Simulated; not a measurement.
An input meant for Cu(amdMe)(C2H4) (C6H13CuN2) (charge 0, triplet; scaled by 0.96).

```yaml
crystal:
  periodic: [false, false, false]
  atoms:
    - {symbol: Cu, position_ang: [-0.590581, -1.166915, -0.098541]}
    - {symbol: N, position_ang: [1.047469, -0.404214, 0.071707]}
    - {symbol: C, position_ang: [2.598480, -0.478345, 0.217206]}
    - {symbol: C, position_ang: [0.582000, 0.923727, 0.125921]}
    - {symbol: C, position_ang: [1.245948, 2.229586, 0.049772]}
    - {symbol: N, position_ang: [-0.849707, 0.751013, -0.103593]}
    - {symbol: C, position_ang: [-1.570880, 1.786980, -0.156258]}
    - {symbol: H, position_ang: [3.046949, -0.006067, -0.624963]}
    - {symbol: H, position_ang: [2.707139, -1.426579, 0.242928]}
    - {symbol: H, position_ang: [2.848686, -0.081103, 1.236734]}
    - {symbol: H, position_ang: [1.210304, 2.786558, -0.976286]}
    - {symbol: H, position_ang: [2.201872, 2.055983, 0.336733]}
    - {symbol: H, position_ang: [0.758496, 2.744418, 0.890486]}
    - {symbol: H, position_ang: [-2.436091, 1.731508, -0.390842]}
    - {symbol: H, position_ang: [-1.240369, 2.460318, -1.106552]}
    - {symbol: H, position_ang: [-1.480851, 2.543556, 0.579591]}
    - {symbol: C, position_ang: [-2.233134, -2.431501, 0.029542]}
    - {symbol: C, position_ang: [-1.103876, -2.853809, -0.112352]}
    - {symbol: H, position_ang: [-2.704052, -2.085605, 0.481757]}
    - {symbol: H, position_ang: [-2.419723, -2.154275, -1.058415]}
    - {symbol: H, position_ang: [-0.827708, -3.432655, -0.908454]}
    - {symbol: H, position_ang: [-0.831417, -3.410231, 1.135850]}
basis:
  gaussian: {orbitals: 6-31G, fitting: {mean_field: def2-universal-jkfit}}
magnetization: {spin_polarized: true, initial_magnetization: 2}
hamiltonian: {xc: {name: RPBE}, dispersion: d4}
scf: {omitted_lower_state_checks: [starts]}
relax: {f_tol: 0.001, max_steps: 2}
output: {forces: true}
```

```sh
$ dft run in.yaml --threads 2 --pin off --events-out ev --progress --plain --max-ram 22528MiB --backend cuda --devices 0, --max-vram 18GiB
```

Shortened log:

```
Functional definition: RPBE
1102 factors; integrals over basis functions are off by at most 7.4e-2 eV
mean field evaluation 1: about -53990.4467 eV, gradient 9.6e1 eV
mean field evaluation 2: about -53847.2886 eV, gradient 2.1e2 eV
mean field evaluation 4: about -54000.5766 eV, gradient 7.0e1 eV
mean field evaluation 8: about -54030.1864 eV, gradient 2.6e0 eV
mean field evaluation 16: about -54030.2183 eV, gradient 3.9e-3 eV
mean field -54030.21831281 eV, -1985.5738999985 hartree, gradient 3.3e-5 eV, S^2 2.004861; 0 other end points of the search recorded, 0 dependent functions left out
reference -54030.21836626 eV, -1985.5739019628 hartree; 47, 45 occupied and 80, 82 virtual orbitals, 1102 factors
relax step   1: F+E_penalty+E_count = -54032.31629548 eV  Δ(F+E_penalty+E_count) = +0.000e0 eV  max|allowed force component| = 2.668e1 eV/Å  Δτ_max = 0.0000 Å  (39 SCF iters, accepted)
1102 factors; integrals over basis functions are off by at most 6.4e-2 eV
mean field evaluation 32: about -54038.2251 eV, gradient 1.1e-5 eV
mean field -54038.22509245 eV, -1985.8681437230 hartree, gradient 1.1e-5 eV, S^2 2.004622; 0 other end points of the search recorded, 0 dependent functions left out
reference -54038.22514611 eV, -1985.8681456948 hartree; 47, 45 occupied and 80, 82 virtual orbitals, 1102 factors
relax step   2: F+E_penalty+E_count = -54040.28835089 eV  Δ(F+E_penalty+E_count) = -7.972e0 eV  max|allowed force component| = 6.779e0 eV/Å  Δτ_max = 0.1948 Å  (46 SCF iters, accepted)
Error: geometry relaxation did not converge after 2 steps: max|allowed force component| = 6.78e0 eV/Å (threshold 1.0e-3). Raise `relax.max_steps` over both its present limit and 2, loosen `relax.f_tol`, or start from a geometry closer to equilibrium. Where this run's directory can be resumed (`checkpoint.write`), a resume goes on for up to `relax.max_steps` more
```

Task: What is wrong with this run?

Result: The relaxation is allowed too few steps for its threshold. The SCF steps converged, but the relaxation ran out of steps.

Timing: the calculation behind this (22 atoms in its input) lasted 2.9 s of wall time on one NVIDIA H100 GPU, with 2 threads of AMD EPYC 7R13. The host and GPU were shared with other jobs. The program was a development build.
